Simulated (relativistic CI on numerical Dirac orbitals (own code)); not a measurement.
Slater and spin-orbit integrals, Ts85+

Calculated at this level of theory: Dirac-Coulomb-Breit CI, separate exchange-only KLI orbitals for each configuration, model QED (radiative potential, 1s self-energy scaled to tabulated hydrogen-like ionisation energies up to Z = 110 and extrapolated), unscaled Slater integrals (own radial code, finite nucleus).

Slater integrals F^k, G^k are unscaled and averaged over j, outside the closed core [Ar] 3d10; ζ comes from projecting the Hamiltonian with its Breit term on Σ l·s of the shell.

- 4s2 4p2: F^2(4p,4p) = 461460, ζ(4p) = 6.7465e+06 cm⁻¹; <r>(4p) = 0.2108, <r^2>(4p) = 0.05099 (bohr units).
- 4s2 4p 4d: ζ(4p) = 6.7516e+06, F^2(4p,4d) = 457550, G^1(4p,4d) = 551260, G^3(4p,4d) = 353740, ζ(4d) = 682810 cm⁻¹; <r>(4p) = 0.2108, <r^2>(4p) = 0.051, <r>(4d) = 0.2133, <r^2>(4d) = 0.05231 (bohr units).
- 4s 4p3: F^2(4p,4p) = 461500, G^1(4s,4p) = 587500, ζ(4p) = 6.7424e+06 cm⁻¹; <r>(4s) = 0.1947, <r^2>(4s) = 0.04301, <r>(4p) = 0.2108, <r^2>(4p) = 0.05098 (bohr units).

Averages of the first 10 configurations, taken without configuration mixing, which lowers the lowest level and can move excited configurations by several eV; other configurations of the list can lie among them:

| Configuration | Parity | States | Average energy above the lowest level (eV) |
| --- | --- | --- | --- |
| 4s2 4p2 | even | 15 | 1668.3 |
| 4s2 4p 4d | odd | 60 | 2539.3 |
| 4s 4p3 | odd | 40 | 2728.9 |
| 4s2 4d2 | even | 45 | 3416.5 |
| 4s2 4p 4f | even | 84 | 2997.7 |
| 4p4 | even | 15 | 3810.5 |
| 4s 4p2 4d | even | 300 | 3591.2 |
| 4s2 4f2 | even | 91 | 4329.9 |
| 4s 4p2 4f | odd | 420 | 4049.5 |
| 4s2 4d 4f | odd | 140 | 3870.3 |

Run time: the run behind this took 0.96 s of wall time on one thread (processor not recorded).
